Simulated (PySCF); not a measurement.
Al(Cl)3(OH2) (AlCl3H2O), SMILES O.[Cl][Al]([Cl])[Cl] (of its parts, which are bonded in the computed structure), neutral, multiplicity 1. Geometry optimised at PBE-D3(BJ)/def2-SVP. The structure was generated by enumeration; whether it is a known compound was not checked.

The numbers are results of PBE-D3(BJ)/def2-SVP run with PySCF, not measurements.

Harmonic wavenumbers (cm⁻¹): 112, 115, 141, 160, 191, 261, 369, 445, 512, 525, 622, 696, 1544, 3584, 3675. Rotational constants (GHz): 1.586, 1.580, 1.068; symmetry number 1.

### Question
Work out the zero-point energy and the ideal-gas rigid-rotor harmonic-oscillator thermochemistry at 298.15 K and 1 atm.

### Answer
ZPE = ½ Σ hcν = ½ × 12952 cm⁻¹ = 18.52 kcal/mol. H − E(el) = 24.05 kcal/mol. Entropy in cal/(mol K): translation 40.95, rotation 29.18, vibration 19.48, total 89.61. G − E(el) = -2.66 kcal/mol. Cp = 26.44 cal/(mol K). Modes under 150 cm⁻¹ make the vibrational entropy uncertain.
